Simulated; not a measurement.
Problem. The mean radii <r> (bohr) of the occupied orbitals of an atom or ion are listed with their occupations. Method: Dirac Kohn-Sham, BLYP, spin-unpolarised, spherical densities, finite nucleus; Fermi nuclear charge, rms radius of each element as measured or else 0.836 A^(1/3) + 0.57 fm; computed with a radial shooting solver on a logarithmic mesh with Libxc functionals.

| orbital | occ. | <r> |
|---|---|---|
| 1s1/2 | 2 | 0.009487 |
| 2s1/2 | 2 | 0.03886 |
| 2p1/2 | 2 | 0.02991 |
| 2p3/2 | 4 | 0.04369 |
| 3s1/2 | 2 | 0.1033 |
| 3p1/2 | 2 | 0.09521 |
| 3p3/2 | 4 | 0.1197 |
| 3d3/2 | 4 | 0.1019 |
| 3d5/2 | 6 | 0.1085 |
| 4s1/2 | 2 | 0.2217 |
| 4p1/2 | 2 | 0.2168 |
| 4p3/2 | 4 | 0.2612 |
| 4d3/2 | 4 | 0.2523 |
| 4d5/2 | 6 | 0.2639 |
| 4f5/2 | 6 | 0.2427 |
| 4f7/2 | 8 | 0.2481 |
| 5s1/2 | 2 | 0.4355 |
| 5p1/2 | 2 | 0.4408 |
| 5p3/2 | 4 | 0.5237 |
| 5d3/2 | 4 | 0.5471 |
| 5d5/2 | 6 | 0.5698 |
| 6s1/2 | 2 | 0.8236 |
| 5f5/2 | 6 | 0.6228 |
| 6p1/2 | 1 | 0.8541 |
| 5f7/2 | 6 | 0.6340 |

Name the element and its charge.

Solution. Z = 114, flerovium, charge +21: Fl21+ in [Hg] 5f(5/2: 6, 7/2: 6) 6p(1/2: 1, 3/2: 0). The 1s radius gives Z: for a bare nucleus <r> = (2 gamma + 1)/(2Z) with gamma = sqrt(1 - (Z/c)^2), 0.009254 bohr for Z = 114, and screening makes it slightly larger (0.009487 here). The occupations add up to 93, and the charge is Z minus that.

Timing: the calculation behind this needed 0.24 s of wall time on one thread (processor not recorded).
